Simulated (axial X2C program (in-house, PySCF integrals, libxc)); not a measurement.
**Curves of BkO from open-shell CI on f8 s1**

Calculated with an in-house all-electron X2C program for linear molecules (integrals from PySCF): two-component X2C with atomic mean-field Coulomb and Gaunt terms, basis Bk dyall-v2z, O dyall-v2z (cores contracted in-house). Orbitals come from Hartree–Fock averaged over the configuration Bk f8 s1; CI then distributes these electrons over the f, s shells of Bk.

Scan along the bond; masses Bk 247.070 u, O 15.995 u. Energies in cm⁻¹ from the lowest point; levels are followed by energy order within each Ω. Lowest level at 1.826 Å: 100% f8 s1.

```
R (Å)  (1)Ω=13/2  (1)Ω=11/2  (1)Ω=9/2  (1)Ω=7/2  (1)Ω=5/2  (2)Ω=11/2  (1)Ω=3/2  (2)Ω=9/2  (1)Ω=1/2
1.698       4254       4506      4968      5574      6285       6864      7051      7436      7736
1.762       1149       1522      2041      2669      3375       3845      4112      4505      4742
1.826          0        451      1008      1648      2345       2770      3053      3485      3630
1.899        517       1023      1607      2252      2933       3355      3605      4106      4127
1.972       2483       3022      3618      4258      4920       5373      5556      6138      6026
2.054       5911       6467      7066      7695      8331       8841      8924      9606      9342
2.155      11277      11839     12430     13037     13637      14239     14178     14988     14540
```

Q: Fit the curves (1)Ω=13/2, (1)Ω=11/2, (1)Ω=9/2, (1)Ω=7/2, (1)Ω=5/2, (2)Ω=11/2, (1)Ω=3/2, (2)Ω=9/2, (1)Ω=1/2 near their minima.

A: From the open-shell CI curves, Te from the lowest:

| level | Te (cm⁻¹) | Re (Å) | ωe (cm⁻¹) |
| --- | --- | --- | --- |
| (1)Ω=13/2 | 0 | 1.840 | 882.8 |
| (1)Ω=11/2 | 463 | 1.838 | 879.6 |
| (1)Ω=9/2 | 1026 | 1.836 | 877.6 |
| (1)Ω=7/2 | 1667 | 1.836 | 875.7 |
| (1)Ω=5/2 | 2362 | 1.837 | 873.5 |
| (2)Ω=11/2 | 2783 | 1.837 | 884.0 |
| (1)Ω=3/2 | 3064 | 1.838 | 870.5 |
| (2)Ω=9/2 | 3505 | 1.836 | 880.4 |
| (1)Ω=1/2 | 3631 | 1.840 | 867.4 |

Without dynamic correlation distances can be off by several hundredths of an Å (long for ionic bonds, short for multiple bonds) and the wavenumbers are rough.

The 9 lowest curves are shown; the next is (2)Ω=7/2, from 4245 cm⁻¹.

Dynamic correlation is missing, so gaps between terms are too wide and other configurations may lie lower; the lowest level listed is that of this model, not necessarily the ground state. At most 4 roots were kept for each Ω > 0 (twice that for Ω = 0) within 2.2 eV of the lowest, so higher up levels can be missing between those listed; levels with Ω > 0 are doubly degenerate and listed once, Ω = 0 levels singly.

Timing: 9 timed runs behind this (inputs of 2 atoms) needed 1.6 to 25 s of wall time each (median 1.8 s), on one thread of Arm Neoverse V2. The hosts were shared, so the times are rough.
